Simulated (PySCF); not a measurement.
H10Si4, triplet, at the geometry of the source list (a higher spin typed on purpose: for a closed-shell molecule this is an excited state).

The PySCF input:
```python
from pyscf import gto, scf, dft

mol = gto.Mole()
mol.atom = '''
    Si    2.09880000   -0.87300000    0.89290000
    Si    1.09490000    1.11200000    0.25760000
    Si   -0.71730000    0.79770000   -1.16240000
    Si   -2.37460000   -0.52120000   -0.23230000
    H     3.28050000   -0.73640000    1.74650000
    H     1.15460000   -1.72180000    1.62540000
    H     2.52530000   -1.64310000   -0.27930000
    H     2.09350000    2.03230000   -0.31060000
    H     0.63210000    1.83500000    1.45550000
    H    -0.23430000    0.17600000   -2.40820000
    H    -1.28150000    2.07290000   -1.63420000
    H    -2.84200000    0.04230000    1.03770000
    H    -3.56690000   -0.71180000   -1.06040000
    H    -1.86320000   -1.86090000    0.07180000
'''
mol.basis = 'def2-svp'
mol.spin = 2
mol.verbose = 4
mol.build()

mf = dft.UKS(mol)
mf.xc = 'm062x'
mf.kernel()
```

Task: What total energy does M062X/def2-SVP (PySCF) give?

Result: -1163.2691 Eh

Task: What number of basis functions does M062X/def2-SVP give?

Result: 122

Task: Estimate the nuclear repulsion energy that M062X/def2-SVP returns for this input.

Result: 325.2244 Eh

Task: Give the dipole moment at the level M062X/def2-SVP.

Result: 0.17 D

Task: Estimate the <S^2> that M062X/def2-SVP returns for this input.

Result: 2.005

Task: Estimate the HOMO energy that M062X/def2-SVP returns for this input.

Result: -2.96 eV

These values belong to the state on which the SCF converged, which isn't shown to be the lowest.

Task: Roughly what does it cost on one core?

Result: very roughly 60 core-seconds.
